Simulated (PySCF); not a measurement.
## SrAt⁺: frontier orbitals

PBE0 at R = 2.951 Å; basis Sr def2-SVP with ECP28, At def2-SVP with ECP60; scalar-relativistic core potentials; PySCF 2.14. State: ¹Σ⁺ (singlet), closed shell. Only the outer orbitals are listed, counted within each symmetry, core potentials removing the inner ones.

```
orbital  occ.  ε (eV)  on Sr (%)           main shells (%)
     3π     2  -30.99        100                  100 Sr p
     3π     2  -30.99        100                  100 Sr p
     5σ     2  -30.87         98                   98 Sr p
     6σ     2  -23.82          3                   97 At s
     7σ     2  -11.49         24  75 At p, 12 Sr s, 9 Sr d
     4π     2  -10.67          9                   91 At p
     4π     2  -10.67          9                   91 At p
     8σ     0   -6.87         97                   82 Sr s
     2δ     0   -5.45        100                  100 Sr d
     2δ     0   -5.45        100                  100 Sr d
```

Task: Which are the highest filled and the lowest empty level, where do they sit, and how wide is the gap?

Result: Highest filled 4π at -10.67 eV (in %: 91 At p); lowest empty 8σ at -6.87 eV (in %: 82 Sr s); the gap at PBE0 is 3.80 eV.

The bond order (Mayer) is 1.42, the ⟨S²⟩ is 0.000 and the charge on Sr (Mulliken, basis-dependent) is 1.14. The charge on Sr (Löwdin, basis-dependent) is 0.82, the dipole moment (positive dipole points towards At; it is taken about the centre of mass and depends on that origin) is -14.58 D and the polarisability along the bond is 98.6 bohr³. The polarisability across the bond is 45.8 bohr³.

Spin–orbit coupling is left out, which matters for elements this heavy, above all for dissociation energies.
